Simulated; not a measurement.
Results of a calculation; reference values are marked as such.
Neutral moscovium, configuration [Rn] 5f14 6d10 7s2 7p3 (a chosen configuration; the ground configuration is not known). Code: a radial shooting solver on a logarithmic mesh with Libxc functionals. Model: non-relativistic Kohn-Sham, PBE, spin-polarised, spherical densities, point nucleus; open shells are filled with parallel spins first (spin-orbit coupling, left out, can overturn this in heavy ions); relativity is left out, which matters for an element this heavy.

Unscreened Slater integrals over Kohn-Sham orbitals (hartree). They are taken over the spin-up orbitals.

F0(7p,7p): 0.27046
F2(7p,7p): 0.14742
F0(7p,7s): 0.29486
G1(7p,7s): 0.19479
F0(7p,6d): 0.33581
F2(7p,6d): 0.098741
G1(7p,6d): 0.029801
G3(7p,6d): 0.026727
F0(7p,6p): 0.34181
F2(7p,6p): 0.078357
G0(7p,6p): 0.011136
G2(7p,6p): 0.015680
F0(7s,7s): 0.32945
F0(7s,6d): 0.39736
G2(7s,6d): 0.055376
F0(7s,6p): 0.40744
G1(7s,6p): 0.024083
F0(6d,6d): 0.63273
F2(6d,6d): 0.34114
F4(6d,6d): 0.23157
F0(6d,6p): 0.69040
F2(6d,6p): 0.36448
G1(6d,6p): 0.44788
G3(6d,6p): 0.28337
F0(6p,6p): 0.77145
F2(6p,6p): 0.42512

Derived for the open shells (J is the average intra-shell exchange parameter used in DFT+U). 7p: J = F2/5 = 0.02948 hartree.

Timing: the calculation behind this took 0.38 s (wall time) on one thread (processor not recorded).
